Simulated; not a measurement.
All-electron atom: a nucleus of charge 107.4 with 106 electrons in [Rn] 5f14 6d4 7s2.

Calculated with a radial shooting solver on a logarithmic mesh with Libxc functionals: scalar-relativistic Kohn-Sham, LDA (Slater exchange, Perdew-Wang correlation), spin-polarised, spherical densities, point nucleus; open shells are filled with parallel spins first (spin-orbit coupling, left out, can overturn this in heavy ions).

Energy parts (hartree):
total: -41968.2503
kinetic: 54320.6244
electron-nucleus: -110763.5400
Hartree: 15085.3709
exchange-correlation: -610.7055

Orbitals (lengths in bohr, moments of r in powers of bohr; <r^-3> diverges for s and p1/2):
[
 {"orbital": "1s up", "occ.": "1", "eigenvalue (hartree)": "-6336.153", "<1/r>": "171.2", "<r^-3>": "-"},
 {"orbital": "1s down", "occ.": "1", "eigenvalue (hartree)": "-6336.153", "<1/r>": "171.2", "<r^-3>": "-"},
 {"orbital": "2s up", "occ.": "1", "eigenvalue (hartree)": "-1264.204", "<1/r>": "40.30", "<r^-3>": "-"},
 {"orbital": "2s down", "occ.": "1", "eigenvalue (hartree)": "-1264.200", "<1/r>": "40.30", "<r^-3>": "-"},
 {"orbital": "2p up", "occ.": "3", "eigenvalue (hartree)": "-972.4022", "<1/r>": "29.61", "<r^-3>": "95060"},
 {"orbital": "2p down", "occ.": "3", "eigenvalue (hartree)": "-972.3987", "<1/r>": "29.61", "<r^-3>": "95060"},
 {"orbital": "3s up", "occ.": "1", "eigenvalue (hartree)": "-334.8025", "<1/r>": "14.46", "<r^-3>": "-"},
 {"orbital": "3s down", "occ.": "1", "eigenvalue (hartree)": "-334.8007", "<1/r>": "14.46", "<r^-3>": "-"},
 {"orbital": "3p up", "occ.": "3", "eigenvalue (hartree)": "-256.5851", "<1/r>": "11.56", "<r^-3>": "24570"},
 {"orbital": "3p down", "occ.": "3", "eigenvalue (hartree)": "-256.5834", "<1/r>": "11.56", "<r^-3>": "24570"},
 {"orbital": "3d up", "occ.": "5", "eigenvalue (hartree)": "-205.8440", "<1/r>": "10.48", "<r^-3>": "2288"},
 {"orbital": "3d down", "occ.": "5", "eigenvalue (hartree)": "-205.8412", "<1/r>": "10.48", "<r^-3>": "2288"},
 {"orbital": "4s up", "occ.": "1", "eigenvalue (hartree)": "-93.46252", "<1/r>": "6.322", "<r^-3>": "-"},
 {"orbital": "4s down", "occ.": "1", "eigenvalue (hartree)": "-93.45924", "<1/r>": "6.322", "<r^-3>": "-"},
 {"orbital": "4p up", "occ.": "3", "eigenvalue (hartree)": "-68.16261", "<1/r>": "5.218", "<r^-3>": "6991"},
 {"orbital": "4p down", "occ.": "3", "eigenvalue (hartree)": "-68.15943", "<1/r>": "5.218", "<r^-3>": "6991"},
 {"orbital": "4d up", "occ.": "5", "eigenvalue (hartree)": "-48.84500", "<1/r>": "4.685", "<r^-3>": "609.9"},
 {"orbital": "4d down", "occ.": "5", "eigenvalue (hartree)": "-48.84135", "<1/r>": "4.685", "<r^-3>": "610.0"},
 {"orbital": "4f up", "occ.": "7", "eigenvalue (hartree)": "-30.26099", "<1/r>": "4.337", "<r^-3>": "142.7"},
 {"orbital": "4f down", "occ.": "7", "eigenvalue (hartree)": "-30.25757", "<1/r>": "4.337", "<r^-3>": "142.7"},
 {"orbital": "5s up", "occ.": "1", "eigenvalue (hartree)": "-23.44707", "<1/r>": "2.974", "<r^-3>": "-"},
 {"orbital": "5s down", "occ.": "1", "eigenvalue (hartree)": "-23.43998", "<1/r>": "2.974", "<r^-3>": "-"},
 {"orbital": "5p up", "occ.": "3", "eigenvalue (hartree)": "-15.13121", "<1/r>": "2.454", "<r^-3>": "1935"},
 {"orbital": "5p down", "occ.": "3", "eigenvalue (hartree)": "-15.12449", "<1/r>": "2.454", "<r^-3>": "1934"},
 {"orbital": "5d up", "occ.": "5", "eigenvalue (hartree)": "-8.25006", "<1/r>": "2.081", "<r^-3>": "145.7"},
 {"orbital": "5d down", "occ.": "5", "eigenvalue (hartree)": "-8.24240", "<1/r>": "2.081", "<r^-3>": "145.8"},
 {"orbital": "5f up", "occ.": "7", "eigenvalue (hartree)": "-1.95300", "<1/r>": "1.594", "<r^-3>": "22.23"},
 {"orbital": "5f down", "occ.": "7", "eigenvalue (hartree)": "-1.93489", "<1/r>": "1.601", "<r^-3>": "22.43"},
 {"orbital": "6s up", "occ.": "1", "eigenvalue (hartree)": "-4.26290", "<1/r>": "1.302", "<r^-3>": "-"},
 {"orbital": "6s down", "occ.": "1", "eigenvalue (hartree)": "-4.22777", "<1/r>": "1.309", "<r^-3>": "-"},
 {"orbital": "6p up", "occ.": "3", "eigenvalue (hartree)": "-2.20121", "<1/r>": "0.9938", "<r^-3>": "337.7"},
 {"orbital": "6p down", "occ.": "3", "eigenvalue (hartree)": "-2.13891", "<1/r>": "1.002", "<r^-3>": "345.5"},
 {"orbital": "6d up", "occ.": "4", "eigenvalue (hartree)": "-0.67707", "<1/r>": "0.6537", "<r^-3>": "13.24"},
 {"orbital": "6d down", "occ.": "0", "eigenvalue (hartree)": "-0.59909", "<1/r>": "0.6472", "<r^-3>": "13.09"},
 {"orbital": "7s up", "occ.": "1", "eigenvalue (hartree)": "-0.72566", "<1/r>": "0.4962", "<r^-3>": "-"},
 {"orbital": "7s down", "occ.": "1", "eigenvalue (hartree)": "-0.66241", "<1/r>": "0.4807", "<r^-3>": "-"}
]

The highest occupied level is 7s down at -18.025 eV. Summed over all electrons, <r^2> = 67.86 bohr^2, which gives a Langevin (diamagnetic) susceptibility term of -53.7 x 10^-6 cm^3/mol.

Time and hardware: the calculation behind this took 0.51 s of wall time on one thread (processor not recorded).
